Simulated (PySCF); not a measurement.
Lewis adducts of Ga(H)3. All species are isolated molecules in the gas phase. One relaxed conformer stands for each flexible species; it need not be the lowest. Strings in code marks are SMILES.

The charge on the central atom (meta-Löwdin) from two functionals at the same geometries (PBE0-D3(BJ)/def2-SVP), both in PySCF: PBE-D3(BJ)/def2-TZVP and ωB97X-D3(BJ)/def2-TZVP. 

```json
[
 {"species": "adduct with NH3", "PBE-D3(BJ)/def2-TZVP (e)": "-0.05"},
 {"species": "adduct with N(CH3)3", "PBE-D3(BJ)/def2-TZVP (e)": "-0.06"},
 {"species": "adduct with CO", "PBE-D3(BJ)/def2-TZVP (e)": "-0.10"},
 {"species": "adduct with pyridine ([Ga(H)3(pyridine)])", "PBE-D3(BJ)/def2-TZVP (e)": "-0.06"},
 {"species": "adduct with H2S ([Ga(H)3(H2S)])", "PBE-D3(BJ)/def2-TZVP (e)": "-0.06"},
 {"species": "adduct with CH3OH ([Ga(H)3(CH3OH)])", "PBE-D3(BJ)/def2-TZVP (e)": "0.04"}
]
```

Question: What does ωB97X-D3(BJ)/def2-TZVP give for each?

Answer: 
- adduct with NH3: 0.07
- adduct with N(CH3)3: 0.06
- adduct with CO: 0.00
- adduct with pyridine ([Ga(H)3(pyridine)]): 0.06
- adduct with H2S ([Ga(H)3(H2S)]): 0.06
- adduct with CH3OH ([Ga(H)3(CH3OH)]): 0.15
Over these rows, drawn at random from the members with no instability flagged (it was tested for open shells, ions and some series alone), PBE minus ωB97X-D3(BJ): mean -0.11 e, from -0.12 e to -0.10 e.
